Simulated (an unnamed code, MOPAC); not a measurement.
B7N7H20 nanodot, neutral singlet in the gas phase. 

Cartesian coordinates (Å):
```xyz
34

N     -1.3280     0.4393     0.4393
B     -0.4779    -0.4780     1.3600
B     -0.4779     1.3600    -0.4780
N      0.4394    -1.3282     0.4392
N      0.4394     0.4392    -1.3282
B      1.3601    -0.4780    -0.4780
B     -2.3249    -0.4812    -0.4812
N     -1.3571    -1.3571    -1.3571
B     -0.4813    -2.3251    -0.4813
B     -0.4813    -0.4813    -2.3251
N      0.4958     0.4957     2.2680
N      0.4958     2.2680     0.4957
B      1.4360     1.4361     1.4361
N      2.2679     0.4958     0.4958
H     -2.0015     0.9881     0.9881
H     -1.1338    -1.1338     2.1592
H     -1.1338     2.1592    -1.1339
H      0.9880    -2.0018     0.9880
H      0.9881     0.9880    -2.0018
H      2.1593    -1.1339    -1.1339
H     -3.0039     0.2859    -1.1660
H     -3.0039    -1.1659     0.2859
H     -1.9507    -1.9505    -1.9505
H      0.2858    -3.0042    -1.1658
H     -1.1661    -3.0038     0.2860
H      0.2858    -1.1659    -3.0042
H     -1.1661     0.2859    -3.0038
H     -0.0996     1.0426     2.9071
H      1.0427    -0.0995     2.9071
H     -0.0996     2.9071     1.0426
H      1.0427     2.9071    -0.0995
H      2.1467     2.1468     2.1468
H      2.9070    -0.0994     1.0428
H      2.9070     1.0428    -0.0994
```
Charge 0, multiplicity 1.

All levels are single points at this geometry (PBE-D3(BJ)/def2-SVP); Pople sets use spherical d functions. Orbital energies aren't observables, and empty levels follow the basis.

```
level                           HOMO (eV)  LUMO (eV)  gap (eV)  dipole (D)  vertical IE, Delta-SCF (eV)
------------------------------  ---------  ---------  --------  ----------  ---------------------------
PBE-D3(BJ)/def2-SVP in unnamed      -4.84      -1.15      3.69       13.34                         7.36
PBE0-D3(BJ)/def2-SVP in unnamed     -6.19      -0.23      5.96       13.53                         7.94
AM1 in MOPAC                        -8.59       0.76      9.35       13.64                            –
PM3 in MOPAC                        -9.08       0.82      9.90       14.30                            –
PM6 in MOPAC                        -8.80       0.49      9.29       14.20                            –
PM7 in MOPAC                        -9.18      -0.01      9.17       14.65                            –
```

The unnamed code is a program for electronic structure.
